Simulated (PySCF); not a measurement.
H$_{6}$ClInO$_{2}$Si$_{2}$ (SMILES [SiH3][O][In]([Cl])[O][SiH3]), singlet, at a GFN2-xTB geometry (such geometries of metal compounds can be far from the true shape) (all electrons, no relativity), with bond 11-9 at 1.4 times its length.

PySCF was given this input:
```python
from pyscf import gto, scf, mcscf, mrpt
import numpy

mol = gto.M(
    atom='''
In   -0.14809668    0.18511946    0.32269948
Cl   -0.33936627    0.19946552    2.59639442
O     0.80863953   -1.20293193   -0.67488859
Si    1.66678536   -2.51938287   -0.29126496
H     2.84335424   -2.15447291    0.51142149
H     2.01693134   -3.00192262   -1.62780618
H     0.84309093   -3.47544323    0.46299222
O    -0.92945398    1.55322213   -0.84055051
Si   -0.88235888    1.67157730   -2.46080700
H     0.49956613    1.81296468   -2.94770418
H    -1.97313706    3.40238162   -2.64918764
H    -1.53094743    0.51619750   -3.10199777
''',
    basis='sto-3g',
    verbose=4,
)

mf = scf.RHF(mol)
mf.kernel()
mc = mcscf.CASSCF(mf, 5, 6)
mc.fix_spin_(ss=0.0)
mc.kernel()
occ = numpy.linalg.eigvalsh(mc.fcisolver.make_rdm1(mc.ci, mc.ncas, mc.nelecas))[::-1]
ss = mc.fcisolver.spin_square(mc.ci, mc.ncas, mc.nelecas)[0]
print('natural occupations', occ.round(4), ' <S^2>', round(ss, 4))
e2 = mrpt.NEVPT(mc).kernel()
print('E(NEVPT2) = %.10f' % (mc.e_tot + e2))
```

Q: What does this run give for the number of basis functions, natural occupations of the active orbitals, SCF-reference dipole moment, nuclear repulsion energy, SCF-reference HOMO-LUMO gap, SCF-reference Mulliken (on the basis functions themselves) charges in atom order?

A: 
The number of basis functions comes out as 70 and the natural occupations of the active orbitals is 2.00, 1.98, 1.97, 0.03, 0.02. These active orbitals have almost no weight on the stretched Si9-H11 bond, so the occupations don't show how far that bond is broken. The SCF-reference dipole moment is 2.49 D and the nuclear repulsion energy comes out as 950.6979 Eh. The SCF-reference HOMO-LUMO gap is 13.01 eV and the SCF-reference Mulliken (on the basis functions themselves) charges in atom order comes out as In1 1.12, Cl2 -0.47, O3 -0.61, Si4 0.82, H5 -0.18, H6 -0.17, H7 -0.18, O8 -0.59, Si9 0.79, H10 -0.17, H11 -0.19, H12 -0.17.
